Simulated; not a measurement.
Question: These are the eigenvalues of the occupied orbitals of an atom or ion with whole-number occupations (hartree). Method: scalar-relativistic Kohn-Sham, PBE, spin-polarised, spherical densities, finite nucleus; Fermi nuclear charge, rms radius of each element as measured or else 0.836 A^(1/3) + 0.57 fm; computed with a radial shooting solver on a logarithmic mesh with Libxc functionals.

1s down: -4428.841
1s up: -4428.840
2s up: -875.7446
2s down: -875.7321
2p up: -734.7257
2p down: -734.7143
3s up: -261.7667
3s down: -261.4374
3p up: -222.6181
3p down: -222.2678
3d up: -189.2991
3d down: -189.0285
4s up: -103.4711
4s down: -103.0009
4p up: -90.09012
4p down: -89.65595
4d up: -77.14942
4d down: -76.71755
4f up: -64.22023
4f down: -63.71241

Which element is it, and in what charge state? The configuration may be excited. Open shells, if any, are filled with parallel spins first.

Answer: Z = 93, neptunium, charge +39: Np39+ in [Kr] 4d10 4f8. The list shows which subshells hold electrons but not how many an open one holds; the 1s level, -4428.8 hartree, gives Z - s = 94.1 by -(Z - s)^2/2, which with screening and relativity narrows Z to a few neighbours, and the depths of the outer levels then fix element, charge and occupations together.

Timing: the calculation behind this needed 0.18 s of wall time on one thread (processor not recorded).
